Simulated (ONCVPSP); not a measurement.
## neptunium, ONCV: configuration errors across variants

ONCVPSP 4.0.1 input, shortened (lines: element, Z, core and valence counts, functional; n l f; lmax; l rc ep ncon nbas qcut; lloc lpopt rc5 dvloc0; l nproj debl; icmod fcfact rcfact), PBE, scalar-relativistic:

```
  Np 93.00   13    5        4      upf
    1    0    2.00
    2    0    2.00
    2    1    6.00
    3    0    2.00
    3    1    6.00
    3    2   10.00
    4    0    2.00
    4    1    6.00
    4    2   10.00
    4    3   14.00
    5    0    2.00
    5    1    6.00
    5    2   10.00
    5    3    4.00
    6    0    2.00
    6    1    6.00
    6    2    1.00
    7    0    1.00
    3
    0    2.45    0.00    3    7    5.60
    1    2.20    0.00    3    7    7.10
    2    2.75    0.00    4    8    3.70
    3    1.95    0.00    4    8   10.00
    4    5    1.80   -1.00
    0    2    3.20
    1    2    1.70
    2    2    3.70
    3    2    1.80
    1    0.25    0.00
```

All-electron excitation energies from the reference (eV): (1) 5f4 6s2 6p6 6d1 7s2 -6.817; (2) 5f4 6s2 6p6 6d1 7s0 12.254; (3) 5f4 6s2 6p6 6d0 7s0 30.602; (4) 5f5 6s2 6p6 6d1 7s0 0.498.

2 further variants failed, have other tests or too few solved ones, and are left out.

A true bound ghost makes a file unfit for plane-wave use even where its test errors are small: the radial tests pick states by their node count and pass the ghost by.

Errors AE − PS in meV (a dash: test not solved or not reliable):

```csv
change,(1),(2),(3),(4),bound ghosts,GHOST(+) flags above zero
base,+3.3,-7.5,-15,-31,none,"s, p"
"f: rc 1.36; local potential polynomial inside 1.36 bohr (lpopt 5, dvloc0 -1 Ha)",+3.4,-7.2,-16,-61,s,"p, d"
"f: rc 1.56; local potential polynomial inside 1.56 bohr (lpopt 5, dvloc0 -1 Ha)",+3.3,-7.2,-16,-52,s,p
"f: rc 1.72; local potential polynomial inside 1.72 bohr (lpopt 5, dvloc0 -1 Ha)",+3.4,-7.3,-16,-45,none,"s, p"
f: rc 1.92,+3.3,-7.5,-15,-32,none,"s, p"
f: rc 2.08,+3.3,-7.5,-15,-21,none,"s, p"
f: rc 2.32,+3.2,-7.7,-14,+7.0,none,"s, p"
```

Give the same row for: f: rc 2.42.

+3.2, -7.7, -14, +5.1; bound ghosts: none; GHOST(+) flags above zero: s, p.

Timing: 8 timed runs behind this took 7.7 to 9 s of wall time each (median 7.8 s), on one thread (processor not recorded).
